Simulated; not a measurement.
A set of 12 reactions (group exchange), with CCSD(T)/CBS values in kJ/mol:

```
                                                                             reaction      ΔE
                                      `CN(C)N` + `[SiH3]CBS` → `CB(S)C[SiH3]` + `CNN`   -56.2
                                 `BN(B)C` + `[CH3][SbH2]` → `[BH2][SbH][CH3]` + `BNC`    88.4
                `[AlH2][NH][SiH2]Cl` + `CNC(C)=O` → `CNC(=O)[SiH2]Cl` + `C[NH][AlH2]`   143.8
                                     `C#CSCO` + `[F][AlH2]` → `C#[C][AlH][F]` + `OCS`   -87.2
`C[NH][GeH2][SiH3]` + `C=C([SiH3])[SiH3]` → `[SiH3]C=C([SiH3])[SiH3]` + `C[NH][GeH3]`    26.9
                                     `C[S][Ge][Cl]` + `NCF` → `[Cl][GeH]` + `CSC(N)F`   158.3
                        `[SeH][SiH]1BO1` + `C=C(C)CO` → `OC[SiH]1BO1` + `C=C(C)[SeH]`   103.8
                              `B[SiH](F)Cl` + `C=C(F)SC` → `F[SiH](F)Cl` + `BC(=C)SC`  -278.0
                                          `OBCCBr` + `C[SiH3]` → `C[SiH2]CBr` + `CBO`   -38.0
                            `OC#C[SiH3]` + `OCOB[SiH3]` → `[SiH3]BOC[SiH3]` + `OC#CO`   130.4
                              `C#[C][GeH2][OH]` + `COC=O` → `C#CCOC=O` + `[OH][GeH3]`    51.5
                                 `C[Si](Cl)(Cl)I` + SiH₄ → `C[Si]([SiH3])(Cl)Cl` + HI    88.3
```

Program: an electronic-structure code. Geometries: PBE0-D4/def2-TZVP. ΔE: electronic, gas phase. CCSD(T)/CBS is the MP2 limit (def2-TZVPP, def2-QZVPP) plus CCSD(T) − MP2 in def2-TZVPP, frozen cores. This one scheme is used for every species. Functionals use def2-TZVPP. def2 core potentials past Kr. For Br, Ge, I, Sb, Se outer-core shells are correlated without core-valence functions, which leaves a few kJ/mol of doubt a bond. Scalar relativity is left out up to krypton. Each species was taken in one conformer, which may not be the lowest.

Task: Give the mean, mean absolute and largest difference (level minus CCSD(T)/CBS, kJ/mol) for: PBE-D4, r2SCAN-D4, PBE0-D4, ωB97X-V, ωB97M-V, PBE, r2SCAN, PBE0, MP2/def2-TZVPP, CCSD(T)/def2-TZVPP, HF/def2-QZVPP, MP2/def2-QZVPP, SCS-MP2/def2-QZVPP, HF/CBS(def2). (Best estimate.)

Result: The calculation gave: 
```tsv
level	mean	mean absolute	largest
PBE-D4	-1.4	12.2	30.4
r2SCAN-D4	0.6	4.8	13.6
PBE0-D4	-0.3	7.5	21.7
ωB97X-V	0.1	6.0	21.5
ωB97M-V	-0.4	4.2	11.2
PBE	-1.3	12.5	32.8
r2SCAN	0.8	4.8	14.2
PBE0	-0.1	7.5	23.7
MP2/def2-TZVPP	1.7	4.7	-12.4
CCSD(T)/def2-TZVPP	0.0	2.4	-7.6
HF/def2-QZVPP	3.4	7.3	18.2
MP2/def2-QZVPP	1.5	5.2	-15.5
SCS-MP2/def2-QZVPP	1.2	3.7	8.3
HF/CBS(def2)	3.4	7.3	18.3
```

The largest T1 diagnostic in the set is 0.015, for `COC=O` (customary mark 0.02).

CCSD(T)/CBS is a level of theory with its own doubt, and the functionals carry their triple-zeta basis error, so these figures describe this set and don't rank the functionals.

Wall times of runs on species here (2 to 15 atoms): PBE-D4/def2-TZVPP single point (48 runs), 0.4 to 4.7 s each on 2 to 4 threads, plus one NVIDIA H100 GPU for 2 of the runs; r2SCAN-D4/def2-TZVPP single point (48 runs), 0.75 to 9.5 s each on 2 to 4 threads, plus one NVIDIA H100 GPU for 2 of the runs; B97M-V/def2-TZVPP single point (33 runs), 0.9 to 15 s each on 2 to 4 threads; CCSD(T)/def2-QZVPP single point (7 runs), 2.6 to 47 s each on 2 to 4 threads, plus one NVIDIA H100 GPU for 2 of the runs; PBE0-D4/def2-TZVP relaxation (48 runs), 1.4 to 59 s each on 2 to 4 threads, plus one NVIDIA H100 GPU for 4 of the runs; PBE0-D4/def2-TZVP vibrational analysis (33 runs), 3 s to 3.5 min each on 2 to 4 threads. They ran on various AMD EPYC, Arm Neoverse and Intel Xeon processors (where recorded). Some hosts and some GPUs were shared with other jobs. The program was a development build.
